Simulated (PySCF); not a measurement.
Ionisation energy of Db⁶¹⁺ by level of theory

Db⁶¹⁺ [Kr] 4d8 (3F) → Db⁶²⁺ [Kr] 4d7 (4F), as a difference of total energies. Computed with PySCF 2.14 in an uncontracted even-tempered set (18 s from 9.8 bohr⁻², ratio 2.5; 14 p from 13 bohr⁻², ratio 2.5; 8 d from 13 bohr⁻², ratio 2.5; 4 f from 58 bohr⁻², ratio 2.7; 3 g from 87 bohr⁻², ratio 2.7), with scalar relativity by spin-free X2C-1e. Correlated levels: outer shells: [Ar] 3d10 frozen; virtual orbitals above 40 to 60 times the deepest correlated orbital energy dropped. The calculations carry no spin-orbit coupling.

| method | ionisation energy (eV) |
| --- | --- |
| UHF | 4189.9 |
| LDA | 4191.8 |
| PBE | 4191.9 |
| PBE0 | 4192.0 |
| r2SCAN | 4192.5 |
| MP2 (outer shells) | 4190.3 |
| SCS-MP2 (outer shells) | 4190.3 |

Spin-orbit coupling is strong in these open shells (close to jj coupling). The scalar numbers leave it out and a first-order estimate fails, so it can dominate the gap to the real levels.

Breit and QED terms and the two-electron picture change are absent.

For comparison: 4145 ± 12 eV (theoretical estimate listed by NIST; NIST Atomic Spectra Database, ionization energies).
